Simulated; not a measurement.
All-electron atom: At+ in [Hg] 6p4. Method: scalar-relativistic Kohn-Sham, PBE, spin-unpolarised, spherical densities, finite nucleus; Fermi nuclear charge, rms radius 5.5391 fm; computed with a radial shooting solver on a logarithmic mesh with Libxc functionals.

Unscreened Slater integrals over Kohn-Sham orbitals (hartree).

integral,value
"F0(6p,6p)",0.36440
"F2(6p,6p)",0.19752
"F0(6p,6s)",0.40470
"G1(6p,6s)",0.24771
"F0(6p,5d)",0.45041
"F2(6p,5d)",0.14032
"G1(6p,5d)",0.048466
"G3(6p,5d)",0.042748
"F0(6p,5p)",0.46118
"F2(6p,5p)",0.11082
"G0(6p,5p)",0.018369
"G2(6p,5p)",0.024997
"F0(6s,6s)",0.46849
"F0(6s,5d)",0.55543
"G2(6s,5d)",0.10698
"F0(6s,5p)",0.57553
"G1(6s,5p)",0.045516
"F0(5d,5d)",0.80443
"F2(5d,5d)",0.42378
"F4(5d,5d)",0.28522
"F0(5d,5p)",0.88593
"F2(5d,5p)",0.45475
"G1(5d,5p)",0.55947
"G3(5d,5p)",0.35017
"F0(5p,5p)",1.0039
"F2(5p,5p)",0.54234

Derived for the open shells (J is the average intra-shell exchange parameter used in DFT+U). 6p: J = F2/5 = 0.03950 hartree.

Run time: the run behind this needed 0.17 s (wall time) on one thread (processor not recorded).
